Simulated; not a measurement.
Basis sets compared for BMe2(k2-BH4) (C₂H₁₀B₂). Charge 0, multiplicity 1. Geometry PBE0-D4/def2-SVP. The program on 2 threads of Arm Neoverse V1 on a shared host; times are rough, and most runs start from earlier orbitals.

```xyz
14

B    -0.011    0.061   -0.017
B     0.309   -1.637    0.457
C     1.169    1.114    0.024
C    -1.469    0.479   -0.468
H     1.309    1.564   -0.973
H     2.133    0.697    0.350
H     0.909    1.946    0.699
H    -1.444    0.896   -1.489
H    -1.848    1.287    0.180
H    -2.199   -0.343   -0.453
H     1.421   -1.949    0.800
H    -0.595   -2.435    0.424
H     0.386   -1.059   -0.704
H    -0.069   -0.620    1.173
```

Binding counts from free atoms (B doublet, C triplet, H doublet) in the same basis, without a counterpoise term.

| level | functions | energy (Eh) | HOMO (eV) | LUMO (eV) | binding per atom (eV) | wall time |
| --- | --- | --- | --- | --- | --- | --- |
| PBE-D4/def2-SVP | 106 | -131.6202 | -7.37 | -1.23 | 3.83 | 1.4 s |
| PBE0-D4/def2-SVP | 106 | -131.6638 | -8.81 | -0.25 | 3.81 | 1.5 s |

Problem. Estimate the rows for PBE-D4/def2-TZVP (with forces), PBE0-D4/def2-TZVP.

Solution. 
```json
{"level": "PBE-D4/def2-TZVP (with forces)", "functions": "184", "energy (Eh)": "-131.7657", "HOMO (eV)": "-7.47", "LUMO (eV)": "-1.34", "binding per atom (eV)": "3.80", "wall time": "3.1 s"}
{"level": "PBE0-D4/def2-TZVP", "functions": "184", "energy (Eh)": "-131.8031", "HOMO (eV)": "-8.86", "LUMO (eV)": "-0.34", "binding per atom (eV)": "3.78", "wall time": "3 s"}
```
